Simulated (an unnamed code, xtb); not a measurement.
PBE against PBE0 for [F3Ge]+, multiplicity 1. Each level is taken at its own relaxed geometries (xtb for GFN2-xTB; the unnamed code for the rest; where no basis is named, def2-TZVP; correlated levels with the program's default frozen cores; DFT functionals carry a dispersion term only where D3 is named).

The structure compared is the lowest at PBE0 among those that both levels reach and that pass the checks made (modes over 15 cm⁻¹, clear bonding, no singlet with degenerate open orbitals and, where defined, T1 under 0.022 for singlets or 0.03 for open shells and <S²> within 0.1 of the pure value). Its geometry at PBE:

```xyz
4

F     -1.2738    -1.0516     0.2707
Ge     0.0000     0.0000     0.0000
F      1.5475    -0.5989    -0.2195
F     -0.2736     1.6505    -0.0512
```
Charge +1, spin multiplicity 1.

| quantity | GFN2-xTB | PBE | PBE0 | MP2 |
|---|---|---|---|---|
| unit of FGe + F2 held by a long Ge···F bond of 2.46 Å (total charge +1) (Cs) above F3Ge (D3h) (kcal/mol) | - | 95.8 | [?] | - |
| mean F–Ge bond (Å) | 1.682 | 1.674 | [?] | 1.648 |
| highest mode (cm⁻¹) | 576 | 845 | [?] | 910 |
| harmonic zero-point energy (kcal/mol) | 2.84 | 4.32 | [?] | 4.69 |

**Question.** Estimate the withheld PBE0 values from the levels shown.

**Answer.** 
- unit of FGe + F2 held by a long Ge···F bond of 2.46 Å (total charge +1) (Cs) above F3Ge (D3h) (kcal/mol), PBE0: 104.6
- mean F–Ge bond (Å), PBE0: 1.649
- highest mode (cm⁻¹), PBE0: 903
- harmonic zero-point energy (kcal/mol), PBE0: 4.63

PBE − PBE0: unit of FGe + F2 held by a long Ge···F bond of 2.46 Å (total charge +1) (Cs) above F3Ge (D3h) (kcal/mol) -8.7; mean F–Ge bond (Å) +0.025; highest mode (cm⁻¹) -58; harmonic zero-point energy (kcal/mol) -0.31.

A dash: that level gave no like point that passes the checks.

Energy differences are electronic, without zero-point terms. The ab initio and DFT runs are restricted. MP2 started from a stationary point reached with PBE0/def2-TZVP. Only some starts were tried; other isomers or loose complexes may lie lower. Modes are matched by rank, not by symmetry. 

PBE0 is itself an approximate functional, so these are differences between two approximations. Differences are taken before rounding.
PBE, PBE0: Which piece holds the charge is not read from the run.
Bonds are judged by distance (1.2 times the sum of covalent radii, 1.32 for bridging hydrogen, 1.5 where pieces are held stiffly; atoms across a flat four-ring of two O, N, S or halogen bridges, and doubly bridged s-block atoms, are not joined).
